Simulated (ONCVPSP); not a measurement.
## Pseudopotential generation for tantalum: ONCV, PBE, fully relativistic.

| Property | Result |
| --- | --- |
| Element | Ta (Z = 73) |
| Generator | ONCVPSP 4.0.1 |
| Type | optimised norm-conserving Vanderbilt (ONCV) |
| Functional | PBE |
| Relativity | fully relativistic |
| Frozen core | [Xe] |
| Valence charge | 19 |
| Reference configuration | 4f14 5d3 6s2 |
| Partial waves | 6s: rc 2.20 bohr, ncon 4, nbas 8, qcut 2.7 1/bohr, 2 projectors, debl 2.4 Ha; p scattering state at 0.44 Ha: rc 1.80 bohr, ncon 5, nbas 10, qcut 5.1 1/bohr, 2 projectors, debl 2 Ha; 5d: rc 1.95 bohr, ncon 3, nbas 7, qcut 4.5 1/bohr, 2 projectors, debl 2.8 Ha; 4f: rc 1.15 bohr, ncon 4, nbas 8, qcut 17.9 1/bohr, 3 projectors, debl 2 Ha |
| Local potential | polynomial inside 0.90 bohr (lpopt 2, dvloc0 6 Ha) |
| Core correction | Teter function, fcfact 2.5, rcfact 1.55 |

Open shells are filled in proportion to 2j + 1.

Problem. Does this generation succeed?

Solution. No. ONCVPSP 4.0.1 stopped with "optimize: ERROR ps0norm > uunorm, code will stop": the continuity conditions at rc already need more norm inside rc than the all-electron wave has, so norm conservation cannot be met. It happened in the s channel.

The ONCVPSP run behind this lasted 0.42 s of wall time on one thread (processor not recorded).
